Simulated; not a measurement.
`[BH2][GeH2][C](C)=N` + `B[SiH2]O` → `BO[SiH2]B` + `C[C](=N)[GeH3]`  (cleavage of the B–Ge bond)

Calculated with an electronic-structure code (gas phase, PBE0-D4/def2-TZVP geometries, no zero-point term in ΔE). CBS: MP2 limit from def2 TZ/QZ plus the TZ coupled-cluster correction, frozen cores. DFT in def2-TZVPP. For Ge outer-core shells are correlated without core-valence functions, which leaves a few kJ/mol of doubt a bond. Scalar relativity is left out up to krypton. One conformer a species, not always the lowest.

CCSD(T)/CBS gives -1.55 eV.

Question: Another level gave -1.64 eV. Which?
A. CCSD(T)/def2-TZVPP
B. PBE0-D4/def2-TZVPP
C. B2PLYP/def2-TZVPP
D. HF/def2-TZVPP

Answer: C. B2PLYP -1.64, PBE0-D4 -1.53, CCSD(T)/def2-TZVPP -1.58, HF/def2-TZVPP -1.73 eV.

Largest T1 diagnostic among the species: 0.014.

In def2-TZVPP, CCSD(T) changes the Hartree–Fock value by +0.16 eV (the triples alone add +0.01 eV) and MP2 changes it by +0.13 eV. From PBE to PBE0 (25 % exact exchange), in def2-TZVPP and without D4, ΔE moves by −0.05 eV.

CCSD(T)/CBS has its own doubt, a few kJ/mol and more with outer-core shells, so smaller differences from it don't rank the levels.

Wall-clock times of runs on species here: PBE0-D4/def2-TZVP vibrational analysis (2 runs), 49 s to 2.2 min each. They ran on 2 threads of Arm Neoverse V2. Shared hosts; development build.
